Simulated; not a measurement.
Q: Excited configurations of the radon ion Rn+: one electron is placed in a higher orbital outside [Hg] 6p4. The ground configuration is [Hg] 6p5. All-electron calculation, scalar-relativistic Kohn-Sham, SCAN, spin-polarised, spherical densities, finite nucleus; open shells are filled with parallel spins first (spin-orbit coupling, left out, can overturn this in heavy ions); meta-GGA in the generalised Kohn-Sham scheme; Fermi nuclear charge, rms radius 5.6915 fm. Program: a radial shooting solver on a logarithmic mesh with Libxc functionals. Excitation = E - E(ground); binding = E(ion) - E, where the ion is the core of charge +2; n* = 2/sqrt(2 binding) in atomic units, and the quantum defect is n - n*.

outer orbital  excitation (eV)  binding (eV)     n*  quantum defect  eigenvalue (eV)  <r> (bohr)
6d                      11.986         7.855  2.632           3.368           -5.376       3.941
6f                      17.026         2.815  4.397           1.603           -1.972       11.42
7p                      13.184         6.657  2.859           4.141           -5.279       5.980
7d                      15.774         4.068  3.658           3.342           -3.096       8.996
7f                      17.845         1.996  5.222           1.778           -1.516       18.13

Estimate the row for 5f.

A: excitation (eV) 15.987; binding (eV) 3.855; n* 3.757; quantum defect 1.243; eigenvalue (eV) -2.455; <r> (bohr) 6.808. The Delta-SCF ionisation energy is 19.841 eV (NIST Atomic Spectra Database: 19.0 eV, theoretical). Self-interaction in the functional shifts the binding energies and quantum defects, so they are the method's values and not measured ones. Open shells are spherical and high-spin; term and fine-structure splittings are not resolved. Spin-orbit splitting is averaged out at the scalar-relativistic level.

Time and hardware: 8 timed runs behind this took 0.25 to 0.33 s of wall time each (median 0.29 s), on one thread (processor not recorded).
